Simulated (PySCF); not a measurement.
Input for PySCF:
```python
from pyscf import gto, scf, dft

mol = gto.Mole()
mol.atom = '''
    B    -0.000000   -0.000000   -0.729195
    O     0.000000    0.000000    0.455747
'''
mol.basis = '3-21g'
mol.charge = 0
mol.spin = 1
mol.verbose = 4
mol.build()

mf = dft.UKS(mol)
mf.xc = 'wb97x'
mf.kernel()
```

Task: What does this run give for the dipole moment, Mulliken (on the basis functions themselves) charges in atom order, number of basis functions, HOMO energy?

Result: 
```json
{
 "dipole_moment": "1.89 D",
 "Mulliken (on the basis functions themselves) charges in atom order": "B1 0.32, O2 -0.32",
 "number_of_basis_functions": "18",
 "HOMO energy": "-12.03 eV"
}
```

These values belong to the state on which the SCF converged, which isn't shown to be the lowest.
